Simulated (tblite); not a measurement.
Problem. Give a GFN2-xTB geometry of InChI=1S/C5H15NSi2/c1-3-4-5-7-8-6-2/h3-4,6H,5,7-8H2,1-2H3/b4-3+.

Solution. 
```
atom  x, y, z in Å
C1     3.5734    1.0375    0.1298
C2     2.5641    0.1217   -0.4804
C3     2.0533   -0.9442    0.1163
C4     1.0078   -1.8247   -0.4647
Si5   -0.7048   -1.3767    0.2692
Si6   -1.1779    0.8174   -0.2720
N7    -2.6307    1.2554    0.5456
C8    -3.8664    0.5196    0.4412
H9     3.8410    0.7090    1.1317
H10    4.4768    1.0751   -0.4798
H11    3.1743    2.0508    0.1884
H12    2.2471    0.3780   -1.4840
H13    2.3685   -1.1971    1.1212
H14    1.2379   -2.8686   -0.2521
H15    0.9773   -1.7078   -1.5487
H16   -0.6417   -1.6706    1.7108
H17   -1.6469   -2.3807   -0.2660
H18   -1.2393    1.0180   -1.7402
H19   -0.2393    1.8269    0.2318
H20   -2.8063    2.2412    0.6714
H21   -4.4427    0.7883   -0.4524
H22   -4.4899    0.7026    1.3193
H23   -3.6402   -0.5441    0.3927
```

Any rigid rotation of these coordinates is as good. Atoms count from 1 in this order. Of the pairs four or more bonds apart, Si5···H23 is among the closest relative to their van der Waals radii: 3.05 Å, 93 % of the sum of Bondi's values. The C–C distances run from 1.324 Å (C2=C3, drawn double) to 1.493 Å (C1–C2, drawn single), a spread of 0.169 Å. Si6 (SiH2 silicon) is distorted tetrahedral (angles from 101.6° to 116.2°). N7 (silicon-bound nitrogen) has angles 123.9°, 117.0° and 111.0°, sum 351.9°, 0.22 Å off the plane of its three neighbours.

Bonds between heavy atoms (Å): C1–C2 1.493, C2=C3 1.324, C3–C4 1.485, C4–Si5 1.916, Si5–Si6 2.309, Si6–N7 1.724, N7–C8 1.442.

The geometry is computed with GFN2-xTB (gas phase).

Point group: C1 (no symmetry element, even within 0.4 Å). Its GFN2-xTB frequencies are all real (lowest 18 cm⁻¹). One conformer, not necessarily the lowest (C2–C3–C4–Si5 -100°, C3–C4–Si5–Si6 61°, C4–Si5–Si6–N7 -174°, Si5–Si6–N7–C8 -54°).

Wall time of the runs with 23 atoms in the input: GFN2-xTB harmonic vibrations run, 2 s; GFN2-xTB geometry optimisation, 4.2 s. They ran on one thread of Arm Neoverse N1. Each time covers all that its run computed. The hosts were shared, so the times are rough.
